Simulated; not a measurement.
The numbers below are computed, except where a source is named.
Species: Eu XXVIII. Configuration: [Kr]. Code: a radial shooting solver on a logarithmic mesh with Libxc functionals. Model: Dirac Kohn-Sham, AM05, spin-unpolarised, spherical densities, finite nucleus; Fermi nuclear charge, rms radius 5.1115 fm.

Spin-orbit splittings of the eigenvalues, e(l+1/2) - e(l-1/2), with zeta = 2 splitting/(2l+1) and mean radii in bohr:

shell,occ.,splitting (eV),zeta (eV),<r> j=l-1/2,<r> j=l+1/2
2p,6,647.7,431.8,0.07905,0.08576
3p,6,135.1,90.08,0.2364,0.2488
3d,10,29.73,11.89,0.2200,0.2239
4p,6,38.89,25.92,0.5176,0.5368

The calculation behind this took 0.12 s of wall time on one thread (processor not recorded).
